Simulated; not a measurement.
trans-Ru(SiCl3)2(CO)4 (Si2RuC4Cl6O4), relaxed as a singlet with RKS r2SCAN-D4/def2-SVP, starting from the GFN2-xTB geometry. Force threshold 0.03 eV/Å.

In the def2 sets Ru takes a core potential; there is no spin–orbit coupling.

Start:

| atom | x (Å) | y (Å) | z (Å) |
| --- | --- | --- | --- |
| Ru1 | 0.001 | 0.001 | -0.001 |
| Si2 | 0.060 | -2.471 | 0.295 |
| Cl3 | 1.361 | -3.142 | 1.746 |
| Cl4 | -1.759 | -3.308 | 0.789 |
| Cl5 | 0.636 | -3.463 | -1.422 |
| Si6 | -0.060 | 2.472 | -0.291 |
| Cl7 | 1.749 | 3.315 | -0.805 |
| Cl8 | -1.376 | 3.137 | -1.732 |
| Cl9 | -0.628 | 3.458 | 1.433 |
| C10 | 1.633 | -0.099 | -0.976 |
| O11 | 2.605 | -0.161 | -1.557 |
| C12 | -1.631 | 0.100 | 0.974 |
| O13 | -2.603 | 0.161 | 1.553 |
| C14 | 0.981 | 0.247 | 1.614 |
| O15 | 1.562 | 0.397 | 2.575 |
| C16 | -0.976 | -0.247 | -1.616 |
| O17 | -1.556 | -0.398 | -2.578 |

| step | energy (eV) | largest force component (eV/Å) | SCF passes |
| --- | --- | --- | --- |
| 1 | -105774.0866 | 0.992 | 21 |
| 2 | -105774.1999 | 0.222 | 22 |
| 3 | -105774.2392 | 0.100 | 22 |
| 4 | -105774.2404 | 0.047 | 23 |
| 5 | -105774.2407 | 0.013 | 24 |

Force components are those of the run's own axes.

End:

Cartesian coordinates in Å:
```
Ru 0.001 0.000 0.000
Si 0.058 -2.438 0.287
Cl 1.381 -3.093 1.753
Cl -1.789 -3.260 0.780
Cl 0.644 -3.397 -1.468
Si -0.060 2.439 -0.286
Cl 1.781 3.265 -0.797
Cl -1.398 3.090 -1.740
Cl -0.633 3.396 1.474
C 1.671 -0.113 -0.996
O 2.648 -0.179 -1.580
C -1.668 0.114 0.996
O -2.645 0.181 1.579
C 1.000 0.269 1.649
O 1.585 0.427 2.615
C -0.997 -0.270 -1.650
O -1.581 -0.428 -2.616
```

By distances, no bond broke or formed. The bond that changes most is Ru1–C12, from 1.90 to 1.95 Å (atoms count from 1).

No frequencies were taken in this run, so the end may be a saddle point.

Run time 37 s (2 threads of AMD EPYC 7R13 on a shared host and a share (18 GiB) of an NVIDIA H100 80GB HBM3), peak host memory 0.95 GiB.
